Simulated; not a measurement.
# Which method gave which barrier?

Saddle point of CH₇ClOSi, singlet (CH₅ClOSi ([CH3][O][SiH2][Cl]) + H₂ → SiH₃Cl ([SiH3][Cl]) + CH₄O ([CH3][OH]); bonds formed: Si1–H8, O2–H7; bonds broken: Si1–O2, H7–H8), PBE0-D4/def2-TZVP structure:

```xyz
11
angstrom
Si -0.4919 0.6188 1.0429
O -0.0345 0.2686 -0.6843
C 0.2485 -1.0027 -1.2681
H -1.3850 -0.5826 1.0623
H -1.4187 1.7401 1.3358
Cl 0.7692 0.0740 2.6001
H 0.6796 1.0897 -0.3801
H 0.7018 1.7567 0.5321
H 1.2415 -1.3438 -0.9701
H -0.5019 -1.7116 -0.9189
H 0.1913 -0.9071 -2.3516
```

Computed with an electronic-structure code (basis: def2-TZVPP, with def2-QZVPP for the basis limit); correlated methods freeze the cores. Extrapolation: Hartree–Fock as exp(−7.88 √X), correlation as X^−2.97. Four methods, as single points on the PBE0-D4 structures, gave these electronic barriers from the start structure: 192.3, 209.0, 230.4, 289.5 kJ/mol.

Problem. The methods were, in alphabetical order, CCSD(T), HF, PBE-D4, r2SCAN-D4. Which gave which? (A judgement: the text doesn't fix the answer.)

Solution. Computed: PBE-D4 192.3; r2SCAN-D4 209.0; CCSD(T) 230.4; HF 289.5 kJ/mol. For comparison, CCSD(T) at an estimated basis limit (MP2 extrapolated from triple and quadruple zeta, plus CCSD(T) − MP2 in triple zeta) gives 229.3 kJ/mol.

The T1 diagnostic stays at or below 0.012.

Labels in which every atom is bracketed show which atoms are joined, not bond orders.

For scale, one of the runs: CCSD(T)/def2-TZVPP, 244 basis functions, launched by `dft run in.yaml --threads 4 --pin off --events-out ev --progress --plain --max-ram 9574MiB`. Time: 2.6 min of wall clock on 4 CPU threads of an Intel Xeon; the host was shared. Peak host memory: 4.7 GiB.
